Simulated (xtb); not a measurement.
xtb input (GFN1-xTB):

```bash
xtb mol.xyz --gfn 1 --sp --chrg 0 --uhf 2
```
mol.xyz:
```
3

Zn    -0.57687527     0.11435215     0.25869007
F      0.81343053     0.55642734    -1.09146355
F      1.10948705    -0.93760116     0.22916331
```

Output:

```
-----------------------------------------------------------
     |                   =====================                   |
     |                           x T B                           |
     |                   =====================                   |
     |                         S. Grimme                         |
     |          Mulliken Center for Theoretical Chemistry        |
     |                    University of Bonn                     |
      -----------------------------------------------------------

   xtb is free software: you can redistribute it and/or modify it under
   the terms of the GNU Lesser General Public License as published by
   the Free Software Foundation, either version 3 of the License, or
   (at your option) any later version.

   xtb is distributed in the hope that it will be useful,
   but WITHOUT ANY WARRANTY; without even the implied warranty of
   MERCHANTABILITY or FITNESS FOR A PARTICULAR PURPOSE.  See the
   GNU Lesser General Public License for more details.

   Cite this work as:
   * C. Bannwarth, E. Caldeweyher, S. Ehlert, A. Hansen, P. Pracht,
     J. Seibert, S. Spicher, S. Grimme, WIREs Comput. Mol. Sci., 2020, 11,
     e01493. DOI: 10.1002/wcms.1493

   for GFN2-xTB:
   * C. Bannwarth, S. Ehlert and S. Grimme., J. Chem. Theory Comput., 2019,
     15, 1652-1671. DOI: 10.1021/acs.jctc.8b01176
   for GFN1-xTB:
   * S. Grimme, C. Bannwarth, P. Shushkov, J. Chem. Theory Comput., 2017,
     13, 1989-2009. DOI: 10.1021/acs.jctc.7b00118
   for GFN0-xTB:
   * P. Pracht, E. Caldeweyher, S. Ehlert, S. Grimme, ChemRxiv, 2019, preprint.
     DOI: 10.26434/chemrxiv.8326202.v1
   for GFN-FF:
   * S. Spicher and S. Grimme, Angew. Chem. Int. Ed., 2020, 59, 15665-15673.
     DOI: 10.1002/anie.202004239

   for ALPB and GBSA implicit solvation:
   * S. Ehlert, M. Stahn, S. Spicher, S. Grimme, J. Chem. Theory Comput.,
     2021, 17, 4250-4261. DOI: 10.1021/acs.jctc.1c00471

   for ddCOSMO and CPCM-X implicit solvation:
   * M. Stahn, S. Ehlert, S. Grimme, J. Phys. Chem. A,
     2023, XX, XXXX-XXXX. DOI: 10.1021/acs.jpca.3c04382

   for DFT-D4:
   * E. Caldeweyher, C. Bannwarth and S. Grimme, J. Chem. Phys., 2017,
     147, 034112. DOI: 10.1063/1.4993215
   * E. Caldeweyher, S. Ehlert, A. Hansen, H. Neugebauer, S. Spicher,
     C. Bannwarth and S. Grimme, J. Chem. Phys., 2019, 150, 154122.
     DOI: 10.1063/1.5090222
   * E. Caldeweyher, J.-M. Mewes, S. Ehlert and S. Grimme, Phys. Chem. Chem. Phys.
     2020, 22, 8499-8512. DOI: 10.1039/D0CP00502A

   for sTDA-xTB:
   * S. Grimme and C. Bannwarth, J. Chem. Phys., 2016, 145, 054103.
     DOI: 10.1063/1.4959605

   in the mass-spec context:
   * V. Asgeirsson, C. Bauer and S. Grimme, Chem. Sci., 2017, 8, 4879.
     DOI: 10.1039/c7sc00601b
   * J. Koopman and S. Grimme, ACS Omega 2019, 4, 12, 15120-15133.
     DOI: 10.1021/acsomega.9b02011

   for metadynamics refer to:
   * S. Grimme, J. Chem. Theory Comput., 2019, 155, 2847-2862
     DOI: 10.1021/acs.jctc.9b00143

   for SPH calculations refer to:
   * S. Spicher and S. Grimme, J. Chem. Theory Comput., 2021, 17, 1701-1714
     DOI: 10.1021/acs.jctc.0c01306

   for ONIOM refer to:
   * C. Plett, A. Katbashev, S. Ehlert, S. Grimme, M. Bursch,
     Phys. Chem. Chem. Phys., 2023, 25, 17860-17868. DOI: 10.1039/D3CP02178E

   for DIPRO refer to:
   * J. Kohn, N. Gildemeister, S. Grimme, D. Fazzi, A. Hansen,
     J. Chem. Phys., 2023, just accepted.

   for PTB refer to:
   * S. Grimme, M. Mueller, A. Hansen, J. Chem. Phys., 2023, 158, 124111.
     DOI: 10.1063/5.0137838

   with help from (in alphabetical order)
   P. Atkinson, C. Bannwarth, F. Bohle, G. Brandenburg, E. Caldeweyher
   M. Checinski, S. Dohm, S. Ehlert, S. Ehrlich, I. Gerasimov, C. Hölzer
   A. Katbashev, J. Kohn, J. Koopman, C. Lavigne, S. Lehtola, F. März, M. Müller,
   F. Musil, H. Neugebauer, J. Pisarek, C. Plett, P. Pracht, F. Pultar,
   J. Seibert, P. Shushkov, S. Spicher, M. Stahn, M. Steiner, T. Strunk,
   J. Stückrath, T. Rose, and J. Unsleber

   ID    Z sym.   atoms
    1   30 Zn     1
    2    9 F      2, 3

           -------------------------------------------------
          |                Calculation Setup                |
           -------------------------------------------------

           -------------------------------------------------
          |                 G F N 1 - x T B                 |
           -------------------------------------------------

        Reference                      10.1021/acs.jctc.7b00118
      * Hamiltonian:
        H0-scaling (s, p, d)           1.850000    2.250000    2.000000
        zeta-weighting                 0.000000
      * Dispersion:
        s8                             2.400000
        a1                             0.630000
        a2                             5.000000
        s9                             0.000000
      * Repulsion:
        kExp                           1.500000
        rExp                           1.000000
      * Coulomb:
        alpha                          2.000000
        third order                    atomic
        anisotropic                    false
      * Halogen bond correction:
        rad-scale                      1.300000
        damping                        0.440000

          ...................................................
          :                      SETUP                      :
          :.................................................:
          :  # basis functions                  12          :
          :  # atomic orbitals                  12          :
          :  # shells                            6          :
          :  # electrons                        16          :
          :  # halogen bonds                     0          :
          :  max. iterations                   250          :
          :  Hamiltonian                  GFN1-xTB          :
          :  restarted?                      false          :
          :  GBSA solvation                  false          :
          :  PC potential                    false          :
          :  electronic temp.          300.0000000     K    :
          :  accuracy                    1.0000000          :
          :  -> integral cutoff          0.2500000E+02      :
          :  -> integral neglect         0.1000000E-07      :
          :  -> SCF convergence          0.1000000E-05 Eh   :
          :  -> wf. convergence          0.2000000E-04 e    :
          :  Broyden damping             0.4000000          :
          :  net charge                          0          :
          :  unpaired electrons                  2          :
          ...................................................

 iter      E             dE          RMSdq      gap      omega  full diag
   1    -10.9654785 -0.109655E+02  0.306E+00    5.76       0.0  T
   2    -10.9714378 -0.595926E-02  0.206E+00    5.92       1.0  T
   3    -10.9714838 -0.460267E-04  0.625E-01    5.89       1.0  T
   4    -10.9715320 -0.481884E-04  0.206E-02    5.90       2.8  T
   5    -10.9715334 -0.136585E-05  0.180E-03    5.90      32.1  T
   6    -10.9715334 -0.980195E-08  0.333E-04    5.90     173.3  T
   7    -10.9715334 -0.369479E-09  0.668E-06    5.90    8644.4  T
   8    -10.9715334 -0.131450E-12  0.368E-06    5.90   15691.1  T

   *** convergence criteria satisfied after 8 iterations ***

         #    Occupation            Energy/Eh            Energy/eV
      -------------------------------------------------------------
         1        2.0000           -0.7988895             -21.7389
       ...           ...                  ...                  ...
         3        2.0000           -0.5356302             -14.5752
         4        2.0000           -0.5226535             -14.2221
         5        2.0000           -0.5151190             -14.0171
         6        2.0000           -0.5010881             -13.6353
         7        2.0000           -0.4985817             -13.5671
         8        1.0000           -0.4697483             -12.7825
         9        1.0000           -0.4021317             -10.9426 (HOMO)
        10                         -0.1852728              -5.0415 (LUMO)
        11                         -0.1325944              -3.6081
        12                          0.0003551               0.0097
      -------------------------------------------------------------
                  HL-Gap            0.2168589 Eh            5.9010 eV
             Fermi-level           -0.3889172 Eh          -10.5830 eV

 transition dipole moment (au) for excitation:           8           9
     X       Y       Z
  -0.0519   0.2619  -0.2315  total (au/Debye):    0.353   0.898
 dE (eV)             :    1.840
 oscillator strength :  0.79635E-02

 SCC (total)                   0 d,  0 h,  0 min,  0.001 sec
 SCC setup                      ...        0 min,  0.000 sec (  3.551%)
 Dispersion                     ...        0 min,  0.000 sec (  1.461%)
 classical contributions        ...        0 min,  0.000 sec (  0.690%)
 integral evaluation            ...        0 min,  0.000 sec ( 16.207%)
 iterations                     ...        0 min,  0.001 sec ( 37.933%)
 molecular gradient             ...        0 min,  0.000 sec ( 18.858%)
 printout                       ...        0 min,  0.000 sec ( 20.939%)

         :::::::::::::::::::::::::::::::::::::::::::::::::::::
         ::                     SUMMARY                     ::
         :::::::::::::::::::::::::::::::::::::::::::::::::::::
         :: total energy             -10.971351601954 Eh    ::
         :: gradient norm              0.004128694302 Eh/a0 ::
         :: HOMO-LUMO gap              5.901030055112 eV    ::
         ::.................................................::
         :: SCC energy               -10.971533369867 Eh    ::
         :: -> electrostatic           0.038988134458 Eh    ::
         :: repulsion energy           0.000505810795 Eh    ::
         :: dispersion energy         -0.000324042882 Eh    ::
         :: halogen bond corr.         0.000000000000 Eh    ::
         :: add. restraining           0.000000000000 Eh    ::
         :: total charge               0.000000000007 e     ::
         :::::::::::::::::::::::::::::::::::::::::::::::::::::

           -------------------------------------------------
          |                Property Printout                |
           -------------------------------------------------

    * Orbital Energies and Occupations

         #    Occupation            Energy/Eh            Energy/eV
      -------------------------------------------------------------
         1        2.0000           -0.7988895             -21.7389
         2        2.0000           -0.7818047             -21.2740
         3        2.0000           -0.5356302             -14.5752
         4        2.0000           -0.5226535             -14.2221
         5        2.0000           -0.5151190             -14.0171
         6        2.0000           -0.5010881             -13.6353
         7        2.0000           -0.4985817             -13.5671
         8        1.0000           -0.4697483             -12.7825
         9        1.0000           -0.4021317             -10.9426 (HOMO)
        10                         -0.1852728              -5.0415 (LUMO)
        11                         -0.1325944              -3.6081
        12                          0.0003551               0.0097
      -------------------------------------------------------------
                  HL-Gap            0.2168589 Eh            5.9010 eV
             Fermi-level           -0.3889172 Eh          -10.5830 eV

  Mulliken/CM5 charges         n(s)   n(p)   n(d)
     1Zn    0.50648  0.58553   1.150  0.343  0.000
     2F    -0.25324 -0.29277   1.902  5.351  0.000
     3F    -0.25324 -0.29277   1.902  5.351  0.000

Wiberg/Mayer (AO) data.
Note: The following floating-point exceptions are signalling: IEEE_DENORMAL
normal termination of xtb
largest (>0.10) Wiberg bond orders for each atom

 ---------------------------------------------------------------------------
     #   Z sym  total        # sym  WBO       # sym  WBO       # sym  WBO
 ---------------------------------------------------------------------------
     1  30 Zn   0.878 --     2 F    0.439     3 F    0.439
     2   9 F    0.930 --     3 F    0.491     1 Zn   0.439
     3   9 F    0.930 --     2 F    0.491     1 Zn   0.439
 ---------------------------------------------------------------------------

Topologies differ in total number of bonds
Writing topology from bond orders to xtbtopo.mol

 dipole moment from electron density (au)
     X       Y       Z
  -1.4698   0.2914   0.6591  total (Debye):    4.161

           -------------------------------------------------
          | TOTAL ENERGY              -10.971351601954 Eh   |
          | GRADIENT NORM               0.004128694302 Eh/α |
          | HOMO-LUMO GAP               5.901030055112 eV   |
           -------------------------------------------------

------------------------------------------------------------------------
------------------------------------------------------------------------
 total:
 SCF:
```
